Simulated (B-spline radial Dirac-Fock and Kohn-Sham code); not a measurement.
**How the binding energies of Cm⁺ add up**

System: the Cm⁺ ion, [Rn] 5f6 6d1 7s2 (not the ground configuration); nuclear rms radius 5.8153 fm (A = 247).

Calculated with a radial finite-basis atomic code, using multi-electron Dirac-Fock with separately optimised hole states, Breit and Lamb-shift corrections added in first order. Electron correlation is not included. Energies are counted from the vacuum level.

All terms are in eV, carry their sign (relaxation lowers the binding energy) and add up to the binding energy; ⟨r⟩ is the mean radius of the orbital in the initial state.

```tsv
subshell	−ε (Koopmans)	relaxation	Gaunt	retardation	self-energy	vacuum polarisation	binding energy	⟨r⟩ (bohr)
1s	129218.5	-109.88	-617.47	60.02	-406.75	108.30	128252.7	0.013
2s	24743.2	-66.24	-76.78	6.07	-68.49	17.71	24555.5	0.053
2p1/2	23870.2	-72.41	-129.00	11.87	-7.46	2.43	23675.6	0.043
2p3/2	19126.0	-65.43	-79.82	19.49	-6.34	-0.52	18993.3	0.053
3s	6433.9	-38.28	-15.45	1.24	-16.09	4.17	6369.5	0.138
3p1/2	6036.3	-40.01	-25.86	1.91	-2.17	0.63	5970.8	0.129
3p3/2	4920.4	-36.15	-15.48	3.99	-1.70	-0.16	4870.9	0.148
3d3/2	4300.6	-40.05	-11.50	1.14	1.00	-0.19	4251.0	0.128
3d5/2	4081.4	-38.81	-8.08	1.25	0.45	-0.17	4036.0	0.134
4s	1740.8	-18.75	-3.61	0.29	-4.33	1.13	1715.6	0.298
4p1/2	1557.9	-18.98	-6.15	0.43	-0.49	0.16	1532.9	0.296
4p3/2	1257.1	-16.96	-3.29	0.97	-0.37	-0.06	1237.4	0.332
4d3/2	967.1	-17.34	-1.92	0.15	0.32	-0.06	948.3	0.328
4d5/2	912.3	-16.76	-1.09	0.19	0.18	-0.06	894.7	0.338
4f5/2	529.8	-17.79	0.05	-0.11	0.29	-0.05	512.2	0.324
4f7/2	515.2	-17.47	0.43	-0.10	0.24	-0.05	498.2	0.330
5s	423.1	-8.32	-0.79	0.05	-1.09	0.29	413.2	0.617
5p1/2	347.3	-8.04	-1.33	0.08	-0.08	0.03	338.0	0.639
5p3/2	272.8	-6.96	-0.62	0.21	-0.05	-0.02	265.4	0.715
5d3/2	158.4	-6.18	-0.21	0.01	0.11	-0.02	152.1	0.790
5d5/2	147.0	-5.87	-0.05	0.02	0.08	-0.02	141.1	0.817
5f	26.29	-3.60	0.16	-0.03	0.06	-0.01	22.87	1.166
6s	78.99	-2.33	-0.14	0.01	-0.22	0.06	76.37	1.349
6p1/2	53.58	-2.09	-0.21	0.01	0.00	0.00	51.29	1.484
6p3/2	39.83	-1.55	-0.08	0.03	0.01	-0.01	38.24	1.712
6d	13.59	-0.58	0.01	0.00	0.02	-0.01	13.04	2.607
7s	12.75	-0.21	-0.01	0.00	-0.02	0.01	12.51	3.519
```

For the deepest level, K (1s), the Breit terms make up -0.435 % of the binding energy, QED -0.233 % and orbital relaxation -0.086 %.

Spin-orbit splittings: 2p 4682.3 eV, 3p 1099.9 eV, 3d 214.9 eV, 4p 295.5 eV, 4d 53.54 eV, 4f 13.97 eV, 5p 72.60 eV, 5d 11.01 eV.
